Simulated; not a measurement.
Values are calculated unless marked as measured or tabulated.
Rn II, configuration [Hg] 6p5.

Level of theory: Dirac Kohn-Sham, XLYP, spin-unpolarised, spherical densities, finite nucleus; open shells fill j = l - 1/2 first; Fermi nuclear charge, rms radius 5.6915 fm (a radial shooting solver on a logarithmic mesh with Libxc functionals).

Energy parts (eV):
total: -642568.54
kinetic: 761212.71
electron-nucleus: -1636158.11
Hartree: 243978.38
exchange-correlation: -11601.53

Orbitals (lengths in bohr, moments of r in powers of bohr; r(90%) holds 90 % of the orbital's charge):
orbital  occ.  eigenvalue (eV)  r(90%)      <r^2>
1s1/2       2        -98378.49  0.0277  0.0003154
2s1/2       2        -17905.87  0.0985   0.004698
2p1/2       2        -17238.38  0.0857   0.003277
2p3/2       4        -14486.96  0.0982   0.004451
3s1/2       2        -4397.200   0.240    0.03039
3p1/2       2        -4092.043   0.231    0.02747
3p3/2       4        -3469.780   0.255    0.03371
3d3/2       4        -2970.594   0.229    0.02553
3d5/2       6        -2840.297   0.236    0.02721
4s1/2       2        -1054.515   0.511     0.1436
4p1/2       2        -919.5950   0.517     0.1446
4p3/2       4        -763.1671   0.567     0.1742
4d3/2       4        -543.8945   0.583     0.1777
4d5/2       6        -514.7514   0.599     0.1876
4f5/2       6        -228.5141   0.635     0.1937
4f7/2       8        -221.4719   0.644     0.1992
5s1/2       2        -209.4894    1.09     0.6628
5p1/2       2        -160.5210    1.16     0.7403
5p3/2       4        -127.7758    1.28     0.9021
5d3/2       4         -57.4860    1.56      1.279
5d5/2       6         -53.0591    1.62      1.366
6s1/2       2         -30.2548    2.65      3.809
6p1/2       2         -18.5350    3.16      5.283
6p3/2       3         -14.6020    3.62      6.859
6d3/2       0          -4.0623    6.76      22.70
7s1/2       0          -5.8892    6.92      26.24

The highest occupied level is 6p3/2 at -14.602 eV. For comparison, the ionisation energy in NIST's Atomic Spectra Database is 19.0 eV (theoretical). In exact Kohn-Sham theory the highest level is minus the ionisation energy, but local and semilocal functionals leave it too shallow, through self-interaction and a potential that decays too fast; potentials with the right tail come closer.

Beside tabulated values, note that spin-unpolarised runs miss the spin-polarisation part of the exchange energy of open shells.

Time and hardware: the run behind this needed 0.17 s (wall time) on one thread of AMD EPYC 7R43. The host was shared, so the time is rough.
